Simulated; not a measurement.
Species: Bi34+. Configuration: [Kr] 4d10 4f2.75 5p0.25 (fractional occupations, a model configuration). Method: scalar-relativistic Kohn-Sham, BLYP, spin-polarised, spherical densities, point nucleus; open shells are filled with parallel spins first (spin-orbit coupling, left out, can overturn this in heavy ions); computed with a radial shooting solver on a logarithmic mesh with Libxc functionals.

Radial electron density D(r) = 4 pi r^2 rho(r):

r (bohr)  D(r) (e/bohr)   spin D(r)
0.000784          9.307  -0.0000796
0.001021          13.61   -0.000113
0.001319          19.44   -0.000155
0.001717          27.65   -0.000206
0.002218          38.18   -0.000250
0.002865          51.42   -0.000259
0.003731          67.62   -0.000156
0.004819          84.64    0.000210
0.006275          101.1     0.00120
0.008106          112.6     0.00333
0.01056           116.5     0.00775
0.01363           112.1      0.0155
0.01761           104.7      0.0274
0.02293           104.9      0.0429
0.02963           120.8      0.0547
0.03858           146.8      0.0518
0.04983           158.5      0.0321
0.06437           143.5      0.0377
0.08382           125.3       0.202
0.1083            135.7       0.732
0.141             144.8        1.98
0.1821            107.7        4.25
0.2352            69.05        7.30
0.3063            74.48        9.02
0.3957            69.07        7.04
0.5152            31.29        3.43
0.6656            6.781        1.37
0.8667           0.7788       0.429
1.119           0.06862      0.0615
1.446          0.002389     0.00236

D(r) has 4 maxima, at r = 0.0104, 0.0490, 0.132, 0.340 bohr, and minima at 0.0202, 0.0872, 0.253 bohr, inside which lie 1.87, 11.07, 29.44 electrons.

Time and hardware: the calculation behind this took 0.32 s of wall time on one thread (processor not recorded).
